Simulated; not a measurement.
C2H10AlAs, SMILES `[CH3][AlH-]([CH3])[AsH3+]`. Charge 0, multiplicity 1.

Z-matrix (Å, degrees):
```
C
Al 1 1.971
H 1 1.094 2 112.8
H 1 1.096 2 109.7 3 -118.7
H 1 1.094 2 112.9 3 122.7
C 2 1.971 1 119.7 3 41.8
As 2 2.675 1 98.8 3 -63.8
H 2 1.605 1 118.1 3 -161.7
H 6 1.094 2 112.9 1 -164.6
H 6 1.096 2 109.7 1 76.7
H 6 1.095 2 112.7 1 -42.0
H 7 1.509 2 119.1 1 -178.2
H 7 1.511 2 122.7 1 60.8
H 7 1.509 2 119.3 1 -60.4
```

**Question.** List the harmonic frequencies (cm⁻¹, unscaled) at PBE0-D4/def2-TZVP. (An estimate is asked.)

**Answer.** The calculation gave: 73, 80, 90, 114, 119, 158, 181, 262, 274, 506, 509, 567, 590, 658, 706, 731, 756, 905, 1010, 1010, 1212, 1215, 1442, 1444, 1448, 1452, 1840, 2269, 2287, 2292, 3027, 3027, 3099, 3100, 3114, 3114.

**Question.** Is this a minimum?

**Answer.** Yes, all 36 modes are real.

**Question.** Give the ideal-gas thermochemistry at 298.15 K and 1 bar (rigid rotor, harmonic oscillator; point group Cs, symmetry number 1).

**Answer.** Zero-point energy 267.2 kJ/mol; H(298) − E = 296.2 kJ/mol; entropy 412.5 J/(mol·K), of which translation 170.1, rotation 117.1, vibration 125.3; G(298) − E = 173.3 kJ/mol. Modes under 100 cm⁻¹ are hindered rotations or soft bends, so the harmonic entropy is rough.

**Question.** Rotational constants (cm⁻¹)?

**Answer.** 0.1406, 0.05407, 0.04331.

Wall-clock times of runs on this molecule (14 atoms): PBE0-D4/def2-TZVP relaxation, 96 s; PBE0-D4/def2-TZVP vibrational analysis, 2.3 min. They ran on 4 threads of Intel Xeon 6975P-C. The hosts were shared, and the program was a development build.
